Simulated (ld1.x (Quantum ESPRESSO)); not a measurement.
# Configuration tests for gadolinium (ultrasoft)

* Element: Gd
* Generator: ld1.x (Quantum ESPRESSO) 7.5
* Type: ultrasoft
* Functional: PBE
* Relativity: fully relativistic
* Frozen core: [Kr] 4d10
* Valence charge: 18
* Reference configuration: 4f7 5s2 5p6 5d1 6s1.5 6p0 (charge +0.5)
* Partial waves: 5s (bound): rcut 1.70, rcutus 2.05 bohr; 6s (bound): rcut 1.70, rcutus 2.05 bohr; 5p (bound): rcut 2.05, rcutus 2.50 bohr; 6p (bound, empty): rcut 2.05, rcutus 2.50 bohr; 5d (bound): rcut 3.45, rcutus 3.90 bohr; 5d channel at 0.65 Ry: rcut 3.45, rcutus 3.90 bohr; 4f (bound): rcut 1.25, rcutus 1.45 bohr; 4f channel at -0.3 Ry: rcut 1.25, rcutus 1.45 bohr
* Local potential: all-electron potential smoothed inside 1.70 bohr (lloc = -1)
* Core correction: Bessel-smoothed model core, default radius (core density twice the valence density)
* Augmentation charge: built from norm-conserving waves at rcut, not smoothed further

Open shells are filled in proportion to 2j + 1 (rel_dist='average').

Energies are relative to the spin-unpolarised reference configuration 4f7 5s2 5p6 5d1 6s1.5 6p0; without spin polarisation the order of configurations can differ from experiment. Not all tests gave a result: test run stopped at test 5 of 7 (negative rho).

Its overlap operator is not positive definite in a basis up to 400 Ry (lowest eigenvalue p1/2 -0.18, p3/2 -0.09), so the file is unfit for use: the generalised eigenproblem breaks down once the basis is large enough, and its test numbers describe a broken file.

```tsv
valence configuration	charge	ΔE all-electron (eV)	error AE − PS (meV)
4f7 5s2 5p6 5d1 6s2 6p0	0	-2.679	-247
4f7 5s2 5p6 5d1 6s1 6p0	+1	3.967	+351
4f7 5s2 5p6 5d1 6s0 6p0	+2	16.066	+1446
4f7 5s1 5p6 5d1 6s2 6p0	+1	52.587	-1896
```

Levels in the configuration 4f7 5s2 5p6 5d1 6s1 6p0:

```tsv
level	all-electron (eV)	pseudo (eV)
4f j=5/2	-15.434	-16.659
4f j=7/2	-14.678	-15.892
5s j=1/2	-55.992	-56.779
5p j=1/2	-36.652	-37.373
5p j=3/2	-32.298	-32.981
5d j=3/2	-8.588	-9.045
5d j=5/2	-8.275	-8.722
6s j=1/2	-9.273	-8.453
```

These tests converged, but a pseudo level misses the all-electron one widely, so the file describes the atom poorly there or has found another state: 4f7 5s1 5p6 5d1 6s2 6p0: 4f by 3.1 eV (a node warning on the way).

A Bessel basis up to 400 Ry misses an occupied level by 0.95 Ry, so cutoffs and ghosts were not judged.  The potential misses its own reference levels by up to 1.4 eV, so it is not fit for use.

Timing: the run behind this took 3.7 s of wall time on one thread (processor not recorded).
